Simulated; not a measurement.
The numbers below are computed, except where a source is named.
All-electron atom: U35+ in [Kr] 4d10 4f11.

Level of theory: scalar-relativistic Kohn-Sham, SCAN, spin-polarised, spherical densities, finite nucleus; open shells are filled with parallel spins first (spin-orbit coupling, left out, can overturn this in heavy ions); meta-GGA in the generalised Kohn-Sham scheme; Fermi nuclear charge, rms radius 5.8571 fm (a radial shooting solver on a logarithmic mesh with Libxc functionals).

Energy parts (eV):
| part | energy |
|---|---|
| total | -743907.73 |
| kinetic | 876243.65 |
| electron-nucleus | -1814437.70 |
| Hartree | 205899.43 |
| exchange-correlation | -11613.11 |

Orbitals (lengths in bohr, moments of r in powers of bohr; r(90%) holds 90 % of the orbital's charge):
1s up: occ. 1; eigenvalue (eV) -117242.3; <1/r> 122.6; r(90%) 0.0253; <r^4> 1.962e-07
1s down: occ. 1; eigenvalue (eV) -117242.3; <1/r> 122.6; r(90%) 0.0253; <r^4> 1.962e-07
2s up: occ. 1; eigenvalue (eV) -22917.44; <1/r> 28.93; r(90%) 0.0895; <r^4> 0.00002679
2s down: occ. 1; eigenvalue (eV) -22917.14; <1/r> 28.93; r(90%) 0.0895; <r^4> 0.00002679
2p up: occ. 3; eigenvalue (eV) -19248.39; <1/r> 24.16; r(90%) 0.0873; <r^4> 0.00002437
2p down: occ. 3; eigenvalue (eV) -19248.12; <1/r> 24.17; r(90%) 0.0873; <r^4> 0.00002437
3s up: occ. 1; eigenvalue (eV) -6662.288; <1/r> 10.69; r(90%) 0.217; <r^4> 0.0009353
3s down: occ. 1; eigenvalue (eV) -6658.469; <1/r> 10.70; r(90%) 0.216; <r^4> 0.0009336
3p up: occ. 3; eigenvalue (eV) -5637.736; <1/r> 9.351; r(90%) 0.227; <r^4> 0.001112
3p down: occ. 3; eigenvalue (eV) -5633.356; <1/r> 9.358; r(90%) 0.227; <r^4> 0.001110
3d up: occ. 5; eigenvalue (eV) -4747.815; <1/r> 8.668; r(90%) 0.213; <r^4> 0.0008565
3d down: occ. 5; eigenvalue (eV) -4744.022; <1/r> 8.674; r(90%) 0.213; <r^4> 0.0008539
4s up: occ. 1; eigenvalue (eV) -2509.679; <1/r> 4.754; r(90%) 0.447; <r^4> 0.01742
4s down: occ. 1; eigenvalue (eV) -2502.235; <1/r> 4.749; r(90%) 0.448; <r^4> 0.01748
4p up: occ. 3; eigenvalue (eV) -2164.194; <1/r> 4.226; r(90%) 0.481; <r^4> 0.02309
4p down: occ. 3; eigenvalue (eV) -2157.206; <1/r> 4.220; r(90%) 0.481; <r^4> 0.02319
4d up: occ. 5; eigenvalue (eV) -1818.578; <1/r> 3.865; r(90%) 0.502; <r^4> 0.02681
4d down: occ. 5; eigenvalue (eV) -1811.545; <1/r> 3.858; r(90%) 0.502; <r^4> 0.02697
4f up: occ. 7; eigenvalue (eV) -1463.440; <1/r> 3.572; r(90%) 0.496; <r^4> 0.02480
4f down: occ. 4; eigenvalue (eV) -1455.397; <1/r> 3.567; r(90%) 0.497; <r^4> 0.02508

The highest occupied level is 4f down at -1455.4 eV. The density falls to 0.001 e/bohr^3 at r = 1.06 bohr. The spin density at the nucleus is -66.0 e/bohr^3 (1s 0.0, 2s -17.5, 3s -124.4, 4s 76.0). Summed over all electrons, <r^2> = 4.141 bohr^2, which gives a Langevin (diamagnetic) susceptibility term of -3.28 x 10^-6 cm^3/mol. Spin moment in Bohr magnetons: 3. For comparison, the ionisation energy in NIST's Atomic Spectra Database is 1440 eV (theoretical). In exact Kohn-Sham theory the highest level is minus the ionisation energy; the functional's error, spin-orbit coupling or QED terms that a run lacks, the filling of open shells and the uncertainty of a tabulated value can all part the two.

Time and hardware: the calculation behind this took 0.25 s of wall time on one thread (processor not recorded).
